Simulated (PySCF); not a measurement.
## Ionisation energy of U⁸⁰⁺ by level of theory

U⁸⁰⁺ [Ne] 3s2 (1S) → U⁸¹⁺ [Ne] 3s1 (2S), as a difference of total energies. Computed with PySCF 2.14 in an even-tempered Gaussian basis (16 s from 30 bohr⁻², ratio 2.5; 12 p from 38 bohr⁻², ratio 2.5; 4 d from 140 bohr⁻², ratio 2.7; 4 f from 210 bohr⁻², ratio 2.7), with scalar relativity by spin-free X2C-1e. Correlated levels: outer shells: 1s2 frozen; virtual orbitals above 40 to 60 times the deepest correlated orbital energy dropped. The calculations carry no spin-orbit coupling.

```
                method  ionisation energy (eV)
                   UHF                 11999.9
    MP2 (outer shells)                 12002.9
SCS-MP2 (outer shells)                 12003.2
   CCSD (outer shells)                 12003.1
CCSD(T) (outer shells)                 12003.1
```

Question: How much does correlation contribute at CCSD(T) (outer shells)?

Answer: 12003.1 − (11999.9) = 3.2 eV, measured against UHF.

Breit and QED terms and the two-electron picture change are absent.

For comparison: 11990 ± 150 eV (theoretical estimate listed by NIST; NIST Atomic Spectra Database, ionization energies).
